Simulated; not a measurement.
Results of a calculation; reference values are marked as such.
Species: Fr VI. Configuration: [Hg] 6p2. Code: a radial shooting solver on a logarithmic mesh with Libxc functionals. Model: Dirac Kohn-Sham, BLYP, spin-unpolarised, spherical densities, point nucleus; open shells fill j = l - 1/2 first.

X-ray form factor f0, the Fourier transform of the density (f0(0) = 82):

sin(theta)/lambda (1/angstrom)  f0 (electrons)
0.05                                    81.312
0.1                                     79.360
0.15                                    76.435
0.2                                     72.909
0.25                                    69.129
0.3                                     65.355
0.4                                     58.356
0.5                                     52.333
0.6                                     47.213
0.8                                     39.093
1                                       32.910
1.25                                    26.823
1.5                                     22.132
2                                       16.400

Run time: the calculation behind this took 0.1 s of wall time on one thread (processor not recorded).
